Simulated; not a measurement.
The numbers below are computed, except where a source is named.
Ionisation of the berkelium ion Bk+, [Rn] 5f9 7s1, to Bk2+, [Rn] 5f9, under several functionals. Non-relativistic Kohn-Sham, spin-polarised, spherical densities, point nucleus; open shells are filled with parallel spins first (spin-orbit coupling, left out, can overturn this in heavy ions); a radial shooting solver on a logarithmic mesh with Libxc functionals.

functional	E(Bk+) (hartree)	Exc (hartree)	IE (eV)	-e(HOMO) (eV)	<r> HOMO (bohr)	IE error (eV)
TASK exchange with Perdew-Wang LDA correlation	-29102.1648	-472.8219	9.269	7.976	4.498	-2.631
exchange-only LDA	-29083.5653	-453.9870	9.934	7.681	4.260	-1.966
BLYP	-29105.4913	-476.0757	10.428	7.985	4.190	-1.472
Tao-Mo meta-GGA	-29102.0642	-472.6322	10.196	8.035	4.254	-1.704
exchange-only PBE	-29098.3838	-468.9126	10.138	7.720	4.296	-1.762
LDA (Slater exchange, Perdew-Zunger correlation)	-29093.8302	-464.3446	10.552	8.248	4.164	-1.348
r2SCAN	-29105.0515	-475.6874	10.152	8.154	4.259	-1.748
HCTH/407	-29122.5145	-493.6030	10.148	7.933	4.242	-1.752
RPBE	-29104.9903	-475.5885	10.317	7.955	4.254	-1.583
exchange-only r2SCAN	-29098.8381	-469.4296	9.648	7.740	4.403	-2.252

NIST Atomic Spectra Database: 11.9 eV (semi-empirical). Closest: LDA (Slater exchange, Perdew-Zunger correlation). The Delta-SCF values span 1.28 eV, the total energies 38.95 hartree. The highest occupied level is 7s. Relativity is left out here, which matters for elements this heavy. Open shells are spherical and high-spin; term and fine-structure splittings are not resolved.

Timing: 20 timed runs behind this took 0.25 to 0.42 s of wall time each (median 0.29 s), on one thread (processor not recorded).
